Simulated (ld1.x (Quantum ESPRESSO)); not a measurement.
Logarithmic derivatives: silver, ultrasoft

```
Element                 : Ag
Generator               : ld1.x (Quantum ESPRESSO) 7.5
Type                    : ultrasoft
Functional              : LDA (PZ)
Relativity              : fully relativistic
Frozen core             : [Ar] 3d10 4s2
Valence charge          : 17
Reference configuration : 4p6 4d8 5s0 5p0 (charge +3)
Partial waves           : 5s (bound, empty): rcut 1.45, rcutus 1.80 bohr; 5s channel at -0.4 Ry: rcut 1.45, rcutus 1.80 bohr; 4p (bound): rcut 1.30, rcutus 1.40 bohr; 5p (bound, empty): rcut 1.30, rcutus 1.40 bohr; 4d (bound): rcut 1.55, rcutus 1.70 bohr; 4d channel at -2.9 Ry: rcut 1.55, rcutus 1.70 bohr
Local potential         : all-electron potential smoothed inside 1.20 bohr (lloc = -1)
Core correction         : none
Augmentation charge     : PSQ, inside the norm-conserving radii
```

Open shells are filled in proportion to 2j + 1 (rel_dist='average').

The phase is arctan(r·u′/u) with u = r·R(r), unwrapped; energies in Ry, scanned from -9 to 5 Ry. A pole is an energy at which the radial function vanishes at the test radius. The pseudo phase is shifted by a multiple of π to meet the all-electron one at the reference energy, and phase errors are pseudo minus all-electron; the curves can meet again beyond the range given. Levels narrower than the energy grid can be missing from the lists of poles.

Question: For each channel, where are the poles, and over which energies does the pseudopotential scatter like the atom?

Answer:

```csv
channel,radius (bohr),reference energy (Ry),"poles, all-electron","poles, pseudo",unbroken range about the reference energy with phases within 0.05 rad,phase error 1 Ry above the reference energy (rad)
s,1.95,-2.33,3.65,3.03,above -8.8,-0.005
p1/2,1.95,-1.79,-7.16,-7.16,the whole range,+0.001
p3/2,1.95,-1.74,-6.73,-6.73,the whole range,+0.000
d3/2,1.95,-3.26,-2.51,-2.51,the whole range,-0.000
d5/2,1.95,-3.21,-2.43,-2.43,below 2.3,-0.000
```

The ghost test of this file was not conclusive. Its overlap operator is not positive definite in a basis up to 400 Ry (lowest eigenvalue s -0.06), so the file is unfit for use: the generalised eigenproblem breaks down once the basis is large enough, and its test numbers describe a broken file.

Phases in the d3/2 channel:

```tsv
E (Ry)	all-electron	pseudo
-9.00	1.366	1.366
-8.76	1.361	1.361
-8.52	1.357	1.357
-8.28	1.352	1.352
-8.04	1.346	1.346
-7.80	1.340	1.340
-7.56	1.334	1.334
-7.32	1.327	1.327
-7.08	1.319	1.319
-6.84	1.310	1.310
-6.60	1.300	1.300
-6.36	1.289	1.289
-6.12	1.276	1.276
-5.88	1.261	1.261
-5.64	1.243	1.243
-5.40	1.220	1.220
-5.16	1.192	1.192
-4.92	1.155	1.155
-4.68	1.103	1.103
-4.44	1.026	1.026
-4.20	0.896	0.896
-3.96	0.646	0.646
-3.72	0.101	0.101
-3.48	-0.688	-0.688
-3.24	-1.157	-1.157
-3.00	-1.375	-1.375
-2.76	-1.493	-1.493
-2.52	-1.568	-1.568
-2.28	-1.621	-1.621
-2.04	-1.661	-1.661
-1.80	-1.695	-1.695
-1.56	-1.724	-1.724
-1.32	-1.751	-1.751
-1.08	-1.777	-1.777
-0.84	-1.803	-1.803
-0.60	-1.829	-1.829
-0.36	-1.857	-1.858
-0.12	-1.888	-1.889
0.12	-1.922	-1.923
0.36	-1.962	-1.963
0.60	-2.008	-2.010
0.84	-2.064	-2.067
1.08	-2.133	-2.138
1.32	-2.222	-2.229
1.56	-2.337	-2.349
1.80	-2.491	-2.509
2.04	-2.696	-2.724
2.28	-2.957	-2.996
2.52	-3.254	-3.302
2.76	-3.543	-3.592
3.00	-3.786	-3.829
3.24	-3.972	-4.008
3.48	-4.111	-4.141
3.72	-4.215	-4.241
3.96	-4.295	-4.318
4.20	-4.357	-4.378
4.44	-4.407	-4.426
4.68	-4.449	-4.466
4.92	-4.483	-4.499
```

Time and hardware: the calculation behind this needed 2.9 s on one thread (processor not recorded).
